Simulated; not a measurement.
Consider the formal exchange of groups at the Si–N bond: `C/C([SiH3])=N\[SiH3]` + `COCCCl` → `[SiH3]OCCCl` + `C/N=C(\C)[SiH3]`.

Isolated molecules relaxed with PBE0-D4/def2-TZVP; ΔE leaves out vibrations. CCSD(T)/CBS is the MP2 limit (def2-TZVPP, def2-QZVPP) plus CCSD(T) − MP2 in def2-TZVPP, frozen cores. Double bonds are as drawn, so ΔE can hold a change between cis and trans. One conformer a species, not always the lowest.

```csv
species,CCSD/def2-TZVPP energy (Eh)
`C/C([SiH3])=N\[SiH3]`,-714.20115
`COCCCl`,-653.11222
`[SiH3]OCCCl`,-904.17867
`C/N=C(\C)[SiH3]`,-463.16488
```

Question: Work out ΔE.

Answer: ΔE = (-904.17867) + (-463.16488) − (-714.20115) − (-653.11222) = -0.03018 Eh = -0.82 eV. CCSD(T)/CBS gives -0.82 eV.

Largest T1 diagnostic among the species: 0.013.

From PBE to PBE0 (25 % exact exchange), in def2-TZVPP and without D4, ΔE moves by −0.05 eV.

Wall-clock times of runs on species here: CCSD(T)/def2-TZVPP single point (4 runs), 2.8 to 4.8 min each. They ran on 4 threads of various Arm Neoverse and Intel Xeon processors. Shared hosts; development build.
